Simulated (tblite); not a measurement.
C4H4ClF2O (doublet state).
Geometry (GFN2-xTB, Å), atoms numbered from 1 in this order:
```
atom  x, y, z in Å
F1     1.6642   -0.4381   -1.8708
C2     1.1334    0.3919   -0.9738
F3     1.8951    1.4756   -0.8300
C4     0.3587   -0.1193    0.1373
Cl5    1.4788   -0.9263    1.3730
C6    -0.6543    0.8430    0.7674
O7    -1.7380    0.0628    0.2677
C8    -0.8723   -0.9622   -0.2144
H9    -0.6510    1.8607    0.3707
H10   -0.6332    0.8641    1.8594
H11   -1.0157   -1.1690   -1.2773
H12   -0.9645   -1.8838    0.3648
```

All values are computed: GFN2-xTB (tblite) harmonic vibrations without scaling, gas phase. This tight-binding method is rough: wavenumbers can miss measured ones by several per cent, in bad cases by 10 to 20. One conformer, not necessarily the lowest. Open shells enter through the occupations alone, without spin polarisation, and single modes of such species can be off by tens of per cent.

Harmonic wavenumbers (cm⁻¹): 53.0, 91.5, 124.4, 169.3, 254.3, 296.2, 351.7, 449.2, 484.4, 488.2, 672.1, 838.2, 931.9, 999.0, 1053.2, 1070.8, 1091.5, 1098.6, 1112.4, 1123.8, 1194.5, 1242.8, 1255.5, 1357.2, 1448.4, 1458.4, 2953.8, 2954.2, 2967.6, 2969.4.

A = 2031, B = 1509, C = 1206 MHz; mass 140.992 u (most abundant isotopes); point group Cs, symmetry number 1; spin multiplicity 2.

What is the zero-point energy?

Half the sum of the wavenumbers: 16278 cm⁻¹ = 46.54 kcal/mol.

Entropy at 200 K, 1 bar (ideal gas, RRHO, classical rotation)?

Translation 38.78, rotation 27.66, vibration 14.33, spin (R ln 2) 1.38: S = 82.2 cal/(mol K).

And Cp and H(200 K) − H(0)?

Cp = 23.11 cal/(mol K), of which vibrations give 15.16 (their classical limit is 30 R = 59.6); H(200 K) − H(0) = 3.16 kcal/mol without the zero-point energy, 1.57 from vibrations.

Which modes carry the vibrational entropy at 200 K?

53.0 cm⁻¹: 3.92; 91.5 cm⁻¹: 2.85; 124.4 cm⁻¹: 2.27; 169.3 cm⁻¹: 1.71; 254.3 cm⁻¹: 1.04; 296.2 cm⁻¹: 0.82 cal/(mol K); the other 24 give 1.71 together.

What must be added to the electronic energy to get the Gibbs energy at 200 K and 1 bar?

ZPE + [H(200 K) − H(0)] − T·S = 46.54 + 3.16 − 16.43 = 33.27 kcal/mol.

Hindered rotation and anharmonicity are outside this model. Other conformers, if any are populated, would add a mixing term that is left out.

Time and hardware: the GFN2-xTB harmonic vibrations run behind this (12 atoms in its input) needed 1 s of wall time on one thread of Intel Xeon at 2.5 GHz. The host was shared with other jobs.
